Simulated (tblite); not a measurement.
C6H11BOSi.
Atom-mapped SMILES: `[BH:1]1[CH:2]=[C:3]([CH2:4][CH:5]2[CH2:6][CH2:7]2)[SiH2:8][O:9]1` (hydrogens: H10 on B1; H11 on C2; H12, H13 on C4; H14 on C5; H15, H16 on C6; H17, H18 on C7; H19, H20 on Si8)

Computed with GFN2-xTB (tblite), gas phase: L-BFGS steps from a force-field or distance-geometry start until the largest atomic force falls under 0.01 eV/Å.

Step 85: E = -694.4616 eV
```
atom  x, y, z in Å  |  force x, y, z in eV/Å
B1      2.1841   -1.1291    2.1006    0.035   0.036   0.019
C2      1.0472   -1.5747    1.1308   -0.032   0.010  -0.075
C3      0.8177   -0.6696    0.1607   -0.017   0.000   0.008
C4     -0.2624   -0.7742   -0.8711   -0.119   0.048   0.004
C5     -1.4887   -0.0069   -0.3974   -0.005   0.014  -0.010
C6     -2.4147    0.6235   -1.3977    0.040  -0.114   0.002
C7     -1.5401    1.4856   -0.5416    0.045  -0.009   0.021
Si8     2.0411    0.7568    0.4023    0.051   0.005   0.006
O9      2.7092    0.0676    1.7459    0.008   0.022  -0.007
H10     2.5931   -1.6802    3.0479    0.012  -0.030   0.019
H11     0.4745   -2.4913    1.1844   -0.044  -0.048   0.020
H12    -0.5322   -1.8239   -1.0301   -0.026   0.031   0.019
H13     0.0747   -0.3579   -1.8242    0.009   0.001   0.064
H14    -1.9347   -0.4278    0.4988    0.036   0.031  -0.068
H15    -3.4797    0.6158   -1.2116    0.073  -0.029   0.000
H16    -2.1519    0.5167   -2.4396   -0.059   0.043  -0.016
H17    -2.0011    2.0689    0.2406   -0.015  -0.028   0.026
H18    -0.7012    1.9828   -1.0031    0.028  -0.011  -0.044
H19     1.4678    2.0323    0.8142    0.024  -0.012  -0.005
H20     3.0923    0.7963   -0.6131   -0.045   0.041   0.017
```

Step 86: E = -694.4639 eV
```
atom  x, y, z in Å  |  force x, y, z in eV/Å
B1      2.2038   -1.1371    2.0927    0.002   0.029   0.011
C2      1.0580   -1.5889    1.1314   -0.030   0.036  -0.090
C3      0.8068   -0.6754    0.1736    0.010  -0.018   0.011
C4     -0.2767   -0.7816   -0.8576    0.027   0.001   0.037
C5     -1.4928    0.0000   -0.3941   -0.008   0.018  -0.032
C6     -2.4059    0.6251   -1.4053    0.003   0.002  -0.019
C7     -1.5278    1.4902   -0.5523    0.001   0.014  -0.031
Si8     2.0182    0.7651    0.4151   -0.002  -0.021   0.025
O9      2.7078    0.0723    1.7466   -0.021  -0.020  -0.016
H10     2.6331   -1.6947    3.0287    0.002  -0.013  -0.009
H11     0.4964   -2.5153    1.1801    0.004   0.018   0.023
H12    -0.5526   -1.8309   -1.0077   -0.031   0.029   0.024
H13     0.0687   -0.3781   -1.8136   -0.001   0.004   0.062
H14    -1.9464   -0.4069    0.5014    0.001  -0.007   0.009
H15    -3.4719    0.6365   -1.2275    0.057  -0.047   0.014
H16    -2.1402    0.5112   -2.4455   -0.043   0.023  -0.020
H17    -1.9917    2.0872    0.2180    0.000  -0.035   0.028
H18    -0.6837    1.9761   -1.0168    0.027  -0.017  -0.030
H19     1.4342    2.0332    0.8396    0.038  -0.037  -0.007
H20     3.0577    0.8230   -0.6103   -0.035   0.042   0.008
```

Step 87: E = -694.4647 eV
```
atom  x, y, z in Å  |  force x, y, z in eV/Å
B1      2.2151   -1.1418    2.0890   -0.017   0.003   0.005
C2      1.0639   -1.5938    1.1313   -0.015   0.035  -0.059
C3      0.8028   -0.6762    0.1802    0.013  -0.033   0.017
C4     -0.2832   -0.7839   -0.8484    0.049  -0.019   0.021
C5     -1.4971    0.0042   -0.3929   -0.002   0.008  -0.033
C6     -2.4021    0.6264   -1.4122    0.002   0.028  -0.024
C7     -1.5270    1.4934   -0.5578   -0.011   0.019  -0.028
Si8     2.0113    0.7663    0.4213    0.001  -0.012   0.015
O9      2.7132    0.0696    1.7443   -0.019  -0.005  -0.026
H10     2.6527   -1.7007    3.0211   -0.008  -0.013  -0.021
H11     0.5066   -2.5231    1.1800    0.007   0.025   0.018
H12    -0.5627   -1.8337   -0.9925   -0.025   0.046   0.026
H13     0.0651   -0.3879   -1.8068   -0.007   0.001   0.067
H14    -1.9565   -0.3976    0.5018   -0.004  -0.007   0.013
H15    -3.4684    0.6436   -1.2415    0.028  -0.053   0.022
H16    -2.1314    0.5103   -2.4507   -0.035   0.010  -0.026
H17    -1.9957    2.0938    0.2069    0.007  -0.030   0.029
H18    -0.6802    1.9761   -1.0199    0.036  -0.015  -0.028
H19     1.4273    2.0300    0.8567    0.032  -0.027  -0.003
H20     3.0412    0.8359   -0.6132   -0.033   0.036   0.013
```

Task: Estimate the geometry and energy of step 88. (The exact step hangs on the optimiser's Hessian estimate; all steps are aligned on step 87, rigid shifts and turns removed.)

Result: E = -694.4660 eV, largest force 0.067 eV/Å
```
atom  x, y, z in Å  |  force x, y, z in eV/Å
B1      2.2366   -1.1514    2.0804   -0.031   0.015  -0.029
C2      1.0785   -1.6078    1.1291    0.018   0.019   0.012
C3      0.7944   -0.6821    0.1933    0.019  -0.030   0.023
C4     -0.2958   -0.7923   -0.8295    0.036  -0.012   0.012
C5     -1.5046    0.0126   -0.3906    0.013   0.012  -0.013
C6     -2.3942    0.6316   -1.4246    0.003   0.063  -0.023
C7     -1.5182    1.5008   -0.5725   -0.018   0.017  -0.016
Si8     1.9896    0.7713    0.4366   -0.005  -0.016  -0.010
O9      2.7170    0.0703    1.7427   -0.037  -0.046  -0.020
H10     2.6935   -1.7136    3.0014   -0.017  -0.013  -0.028
H11     0.5341   -2.5458    1.1765    0.019   0.054   0.005
H12    -0.5845   -1.8408   -0.9621   -0.024   0.034   0.030
H13     0.0563   -0.4111   -1.7917    0.005   0.006   0.037
H14    -1.9746   -0.3760    0.5053    0.001   0.008  -0.009
H15    -3.4611    0.6635   -1.2627    0.010  -0.059   0.025
H16    -2.1177    0.5056   -2.4604   -0.027  -0.006  -0.018
H17    -1.9900    2.1134    0.1822    0.033  -0.046   0.001
H18    -0.6625    1.9713   -1.0331    0.008  -0.031  -0.006
H19     1.3980    2.0228    0.8907    0.017   0.002   0.013
H20     2.9999    0.8685   -0.6144   -0.021   0.028   0.013
```

The energy changes by -0.0013 eV. The first-order estimate −F·Δx gives -0.0020 eV and the mean of the old and new forces, exact on a quadratic surface, -0.0013 eV. The step makes an angle of 86° with the force vector and moves no atom by more than 0.053 Å.

What follows is the cost of the whole relaxation. The run took 2.0 s of wall time on one thread of an Arm Neoverse N1, shared host with 64 logical CPUs at a one-minute load of 52.
